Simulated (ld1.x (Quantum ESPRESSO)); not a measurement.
## LDA (PZ) PAW dataset for iridium (Ir), scalar-relativistic all-electron reference.

```json
{
  "Element": "Ir (Z = 77)",
  "Generator": "ld1.x (Quantum ESPRESSO) 7.5",
  "Type": "PAW",
  "Functional": "LDA (PZ)",
  "Relativity": "scalar-relativistic",
  "Frozen core": "[Kr] 4d10 4f14 5s2",
  "Valence charge": "15",
  "Reference configuration": "5p6 5d7 6s1.75 6p0.25",
  "Partial waves": "6s (bound): rcut 1.55, rcutus 2.05 bohr; 6s channel at 1.75 Ry: rcut 1.55, rcutus 2.05 bohr; 5p (bound): rcut 1.90, rcutus 2.10 bohr; 6p (bound): rcut 1.90, rcutus 2.10 bohr; 5d (bound): rcut 1.65, rcutus 2.10 bohr; 5d channel at -0.15 Ry: rcut 1.65, rcutus 2.10 bohr",
  "Local potential": "all-electron potential smoothed inside 1.75 bohr (lloc = -1)",
  "Core correction": "Bessel-smoothed model core, default radius (core density twice the valence density)",
  "Augmentation charge": "PSQ, inside the norm-conserving radii"
}
```

(1) Does the generator finish with these settings?

Answers

(1) No. ld1.x (Quantum ESPRESSO) 7.5 stopped with "new_paw_hamiltonian: negative rho": the pseudo-density turned negative during the self-consistent test, most likely because a state had been found with a wrong node count and its wave set to zero before. Before that it printed "Warning: n=1, l=0 expected 0 nodes, found 1".

Run time: the run behind this lasted 0.62 s of wall time on one thread (processor not recorded).
